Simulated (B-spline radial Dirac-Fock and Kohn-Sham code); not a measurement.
**Kα2 (K-L2) energies across the elements Rn to Lr**

The computed values come from an atomic code on a B-spline grid: Dirac-Fock energy differences between relaxed states, corrected for Breit and QED terms. Free neutral atoms. No correlation.

```
  Z  element  energy (eV)  wavelength (Å)
 86       Rn      81061.5         0.15295
 87       Fr      83223.7         0.14898
 88       Ra      85425.0         0.14514
 89       Ac      87669.7         0.14142
 90       Th      89949.7         0.13784
 91       Pa      92280.4         0.13436
 92        U      94643.5         0.13100
 93       Np      97063.3         0.12774
 94       Pu      99514.8         0.12459
 95       Am     102019.3         0.12153
 96       Cm     104577.4         0.11856
 97       Bk     107179.0         0.11568
 98       Cf     109827.5         0.11289
 99       Es     112528.3         0.11018
100       Fm     115278.2         0.10755
101       Md     118083.8         0.10500
102       No     120943.9         0.10251
103       Lr     123854.3         0.10010
```

Q: How well does Moseley's law, √E linear in Z, describe these energies?

A: A straight-line fit gives √(E/eV) = 3.9512·(Z − 14.08). The slope squared is 1.1475 Ry, against 0.7500 Ry for a hydrogen-like ion. The residuals, fit less computed, are Rn -302.8, Fr -203.6, Ra -112.3, Ac -33.2, Th +41.8, Pa +97.2, U +151.7, Np +180.5, Pu +209.0, Am +215.6, Cm +199.8, Bk +171.9, Cf +128.1, Es +63.4, Fm -19.3, Md -126.4, No -256.7, Lr -406.2 eV.
